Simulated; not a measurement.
A set of 12 reactions (atomization), with CCSD(T)/CBS values in kJ/mol:

| reaction | ΔE |
| --- | --- |
| `[F][Al]([F])[SiH3]` → Al• + 2 F• + 3 H• + Si• | 2403.3 |
| `CO[C]1=[CH][GeH2]1` → 3 C• + Ge• + 6 H• + O• | 4051.4 |
| `ClB1C[SiH]1[GeH3]` → B• + C• + Cl• + Ge• + 6 H• + Si• | 3516.7 |
| `C=C[Si@@H](O)[Si@@H](O)F` → 2 C• + F• + 7 H• + 2 O• + 2 Si• | 5542.8 |
| `CC(C)[O][Sn]([Cl])([Cl])[O]C(C)C` → 6 C• + 2 Cl• + 14 H• + 2 O• + Sn• | 9620.9 |
| `C/C=C/C(F)F` → 4 C• + 2 F• + 6 H• | 4933.4 |
| `C[CH](Cl)[GeH2][F]` → 2 C• + Cl• + F• + Ge• + 6 H• | 3823.0 |
| `[Cl][In]([Cl])[Br]` → Br• + 2 Cl• + In• | 976.1 |
| `[CH3][In]([NH2])[O][SiH3]` → C• + 8 H• + In• + N• + O• + Si• | 4324.7 |
| `S[SiH2][SiH2][GeH3]` → Ge• + 8 H• + S• + 2 Si• | 3388.5 |
| `OC#C[SiH3]` → 2 C• + 4 H• + O• + Si• | 3010.0 |
| `C/C(F)=C\O` → 3 C• + F• + 5 H• + O• | 4055.0 |

Isolated molecules relaxed with PBE0-D4/def2-TZVP; ΔE leaves out vibrations. CBS: MP2 limit from def2 TZ/QZ plus the TZ coupled-cluster correction, frozen cores. This one scheme is used for every species, atoms too. Double bonds are as drawn, so ΔE can hold a change between cis and trans. Functionals use def2-TZVPP. B3LYP here is the variant with VWN-RPA as its local correlation; programs differ in this. No spin–orbit coupling; open shells (•) take unrestricted orbitals. Spin–orbit coupling would lower the free atoms: a little for Al, B, C, Cl, F, O, S, Si; clearly for Br, Ge; strongly for In, Sn. Elements past krypton have def2 core potentials. For Br, Ge, In, Sn outer-core shells are correlated without core-valence functions, so the limit isn't a true one: a few kJ/mol of doubt a bond, and 10 to 20 or more in all where bonds break to atoms. Scalar relativity is left out up to krypton. One conformer a species, not always the lowest.

(1) Give the mean, mean absolute and largest difference (level minus CCSD(T)/CBS, kJ/mol) for: PBE-D4, r2SCAN-D4, PBE0-D4, B3LYP-D4, ωB97M-V, B2PLYP, r2SCAN, PBE0, B3LYP, HF/def2-TZVPP, MP2/def2-TZVPP, CCSD(T)/def2-TZVPP, MP2/def2-QZVPP, HF/CBS(def2). (Estimate.)

The largest T1 diagnostic in the set is 0.018, for Al• (customary mark 0.045).

CCSD(T)/CBS is a level of theory with its own doubt, and the functionals carry their triple-zeta basis error, so these figures describe this set and don't rank the functionals.

## Answers

(1) Computed: 
```json
{"level": "PBE-D4", "mean": "59.3", "mean absolute": "75.6", "largest": "157.6"}
{"level": "r2SCAN-D4", "mean": "4.0", "mean absolute": "17.5", "largest": "48.1"}
{"level": "PBE0-D4", "mean": "-12.9", "mean absolute": "34.1", "largest": "-78.7"}
{"level": "B3LYP-D4", "mean": "-27.9", "mean absolute": "29.1", "largest": "-67.6"}
{"level": "ωB97M-V", "mean": "-6.3", "mean absolute": "15.0", "largest": "-25.5"}
{"level": "B2PLYP", "mean": "-64.3", "mean absolute": "64.3", "largest": "-163.0"}
{"level": "r2SCAN", "mean": "-2.6", "mean absolute": "20.1", "largest": "-49.8"}
{"level": "PBE0", "mean": "-35.0", "mean absolute": "44.3", "largest": "-100.5"}
{"level": "B3LYP", "mean": "-69.3", "mean absolute": "69.3", "largest": "-182.6"}
{"level": "HF/def2-TZVPP", "mean": "-1136.2", "mean absolute": "1136.2", "largest": "-2614.1"}
{"level": "MP2/def2-TZVPP", "mean": "-42.5", "mean absolute": "42.5", "largest": "-127.6"}
{"level": "CCSD(T)/def2-TZVPP", "mean": "-110.1", "mean absolute": "110.1", "largest": "-255.1"}
{"level": "MP2/def2-QZVPP", "mean": "22.8", "mean absolute": "38.4", "largest": "-78.3"}
{"level": "HF/CBS(def2)", "mean": "-1129.0", "mean absolute": "1129.0", "largest": "-2596.6"}
```

Wall-clock times of runs on species here (4 to 25 atoms): PBE-D4/def2-TZVPP single point (12 runs), 1.6 to 4.9 s each on 2 to 11 threads, plus one NVIDIA H100 GPU for 3 of the runs; B3LYP-D4/def2-TZVPP single point (12 runs), 2.2 to 9.6 s each on 2 to 11 threads, plus one NVIDIA H100 GPU for 3 of the runs; B97M-V/def2-TZVPP single point (6 runs), 2.9 to 10 s each on 2 to 11 threads, plus one NVIDIA H100 GPU for 2 of the runs; wB97M-V/def2-TZVPP single point (12 runs), 3.1 to 21 s each on 2 to 11 threads, plus one NVIDIA H100 GPU for 3 of the runs; PBE0-D4/def2-TZVP relaxation (12 runs), 12 to 58 s each on 2 to 11 threads, plus one NVIDIA H100 GPU for 4 of the runs; PBE0-D4/def2-TZVP vibrational analysis (5 runs), 72 s to 2.9 min each on 2 to 4 threads, plus one NVIDIA H100 GPU for one of the runs. They ran on various AMD EPYC, Arm Neoverse and Intel Xeon processors (where recorded). Some hosts and some GPUs were shared, and the program was a development build.
